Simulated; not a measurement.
A set of 12 reactions (group exchange), with CCSD(T)/CBS values in kJ/mol:

```
                                                                reaction      ΔE
                       `C=C[Se]CC` + `C[SiH3]` → `C=C[Se][SiH2]C` + `CC`   -96.7
        `O=C1OC1[SiH3]` + `CB[SiH2]Cl` → `CB[SiH]([SiH3])Cl` + `O=C1CO1`   -15.6
            `[F][In]([F])[SiH3]` + CH₃OH → `O[CH2][In]([F])[SiH3]` + H–F   101.6
      `CC(F)=[Se]` + `[AlH2][SiH2]Cl` → `[CH3][AlH][SiH2]Cl` + `FC=[Se]`   -15.9
                           `C[SiH](F)BS` + `FCS` → `SBS` + `C[SiH](F)CF`  -118.6
`[CH3][AlH][SiH2]Cl` + `C=C[SiH3]` → `C=C[SiH2][SiH2]Cl` + `[CH3][AlH2]`     4.7
`NB(F)[SiH2]Cl` + `[AlH2][NH][SiH3]` → `[SiH3][NH][AlH][SiH2]Cl` + `NBF`   -21.2
                `B[SiH2]N` + `O[BH][AlH2]` → `B[SiH2][B](O)[AlH2]` + NH₃    57.8
                    `FC1OC1(F)F` + `[AlH3]` → `FC1(F)O[CH]1[AlH2]` + H–F   -81.0
                       `CB(N)C[SiH3]` + SiH₄ → `NB([SiH3])C[SiH3]` + CH₄    12.9
              `[F][In]([Cl])[SeH]` + `C#N` → `N#[C][In]([F])[Cl]` + H₂Se    92.8
                               `BCB(B)F` + `BCCO` → `BCC(B)O` + `BB(C)F`    20.5
```

Computed with an electronic-structure code on PBE0-D4/def2-TZVP structures; ΔE is electronic, products minus reactants. CCSD(T)/CBS is the MP2 limit (def2-TZVPP, def2-QZVPP) plus CCSD(T) − MP2 in def2-TZVPP, frozen cores. This one scheme is used for every species. Functionals use def2-TZVPP. B3LYP here is the variant with VWN-RPA as its local correlation; programs differ in this. def2 core potentials past Kr. For In, Se outer-core shells are correlated without core-valence functions, which leaves a few kJ/mol of doubt a bond. Scalar relativity is left out up to krypton. One conformer a species, not always the lowest.

Q: Give the mean, mean absolute and largest difference (level minus CCSD(T)/CBS, kJ/mol) for: r2SCAN-D4, PBE0-D4, B3LYP-D4, B2PLYP, PBE, HF/def2-TZVPP, MP2/def2-TZVPP, SCS-MP2/def2-TZVPP, CCSD/def2-TZVPP, CCSD(T)/def2-TZVPP, HF/def2-QZVPP, MP2/def2-QZVPP, HF/CBS(def2), CCSD/CBS(def2). (Best estimate.)

A: the program gave:
```json
{"level": "r2SCAN-D4", "mean": "-1.1", "mean absolute": "5.8", "largest": "-26.9"}
{"level": "PBE0-D4", "mean": "-2.4", "mean absolute": "6.4", "largest": "-22.9"}
{"level": "B3LYP-D4", "mean": "1.2", "mean absolute": "3.1", "largest": "15.5"}
{"level": "B2PLYP", "mean": "3.1", "mean absolute": "3.9", "largest": "13.4"}
{"level": "PBE", "mean": "-2.4", "mean absolute": "7.8", "largest": "-38.0"}
{"level": "HF/def2-TZVPP", "mean": "12.6", "mean absolute": "15.1", "largest": "56.8"}
{"level": "MP2/def2-TZVPP", "mean": "0.1", "mean absolute": "3.7", "largest": "9.7"}
{"level": "SCS-MP2/def2-TZVPP", "mean": "3.2", "mean absolute": "5.6", "largest": "20.4"}
{"level": "CCSD/def2-TZVPP", "mean": "1.9", "mean absolute": "4.0", "largest": "11.7"}
{"level": "CCSD(T)/def2-TZVPP", "mean": "0.2", "mean absolute": "2.7", "largest": "-10.2"}
{"level": "HF/def2-QZVPP", "mean": "13.0", "mean absolute": "15.5", "largest": "57.8"}
{"level": "MP2/def2-QZVPP", "mean": "0.2", "mean absolute": "3.3", "largest": "9.7"}
{"level": "HF/CBS(def2)", "mean": "13.1", "mean absolute": "15.6", "largest": "57.9"}
{"level": "CCSD/CBS(def2)", "mean": "1.8", "mean absolute": "2.1", "largest": "11.2"}
```

The largest T1 diagnostic in the set is 0.020, for `B[SiH2][B](O)[AlH2]` (customary mark 0.02).

CCSD(T)/CBS is a level of theory with its own doubt, and the functionals carry their triple-zeta basis error, so these figures describe this set and don't rank the functionals.

Wall-clock times of runs on species here (2 to 15 atoms): PBE0-D4/def2-TZVPP single point (46 runs), 0.15 to 9.6 s each on 2 to 4 threads, plus one NVIDIA H100 GPU for 2 of the runs; r2SCAN-D4/def2-TZVPP single point (46 runs), 0.5 to 12 s each on 2 to 4 threads, plus one NVIDIA H100 GPU for 2 of the runs; CCSD(T)/def2-QZVPP single point (12 runs), 0.75 s to 6.2 min each on 2 threads, plus one NVIDIA H100 GPU for one of the runs; MP2/def2-QZVPP single point (33 runs), 3.4 to 59 s each on 2 to 4 threads, plus one NVIDIA H100 GPU for 2 of the runs; CCSD(T)/def2-TZVPP single point (46 runs), 0.25 s to 9.5 min each on 2 to 4 threads, plus one NVIDIA H100 GPU for 3 of the runs; PBE0-D4/def2-TZVP vibrational analysis (37 runs), 1.2 s to 5.8 min each on 2 to 4 threads. They ran on various AMD EPYC, Arm Neoverse and Intel Xeon processors (where recorded). Some hosts and some GPUs were shared, so the times are rough. The program was a development build.
